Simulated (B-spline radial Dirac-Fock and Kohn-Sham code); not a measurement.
## L-shell conversion coefficients of Mt against transition energy

The computed values come from a B-spline atomic structure program: a Dirac-Hartree-Slater potential of the neutral atom with a Latter tail (no hole, which puts coefficients of high multipoles low close above an edge), finite nucleus with surface currents. Subshells within 1 keV of threshold and pair formation are left out.

```
energy (keV)       E2       E4        E5       M1        M4        M5
        46.7     1550   610000  4.68e+06      199  1.32e+07  2.16e+08
          50     1120   430000  3.50e+06      162  8.01e+06  1.30e+08
          51     1020   388000  3.20e+06      153  6.93e+06  1.12e+08
        53.7      794   296000  2.51e+06      132  4.77e+06  7.63e+07
        53.8      787   293000  2.49e+06      131  4.71e+06  7.52e+07
          60      468   162000  1.44e+06     94.9  2.15e+06  3.31e+07
        74.3      171    49000    441000     50.7    470000  6.56e+06
         100     43.2     8910     75100     21.3     60300    700000
         130     13.2     1960     14900     9.98     10500    101000
         200     2.03      171      1040     2.90       699      4730
         293    0.432     21.6       105    0.983      77.6       379
         438   0.0982     2.86      11.0    0.319      9.68      34.0
         494   0.0652     1.62      5.83    0.228      5.45      17.4
         500   0.0627     1.53      5.47    0.220      5.15      16.3
         620   0.0316    0.581      1.85    0.121      1.95      5.29
         683   0.0236    0.384      1.16   0.0926      1.29      3.28
        1000  0.00832   0.0857     0.212   0.0321     0.286     0.580
        1280  0.00455   0.0362    0.0799   0.0161     0.119     0.215
        1540  0.00297   0.0200    0.0409  0.00951    0.0644     0.108
        2000  0.00168  0.00928    0.0172  0.00449    0.0286    0.0442
```

Q: How fast do they fall between 1280 and 2000 keV?

A: As powers of the energy: E2 E^-2.23, E4 E^-3.05, E5 E^-3.44, M1 E^-2.86, M4 E^-3.19, M5 E^-3.54. Within one type (E or M) the higher multipoles fall faster.
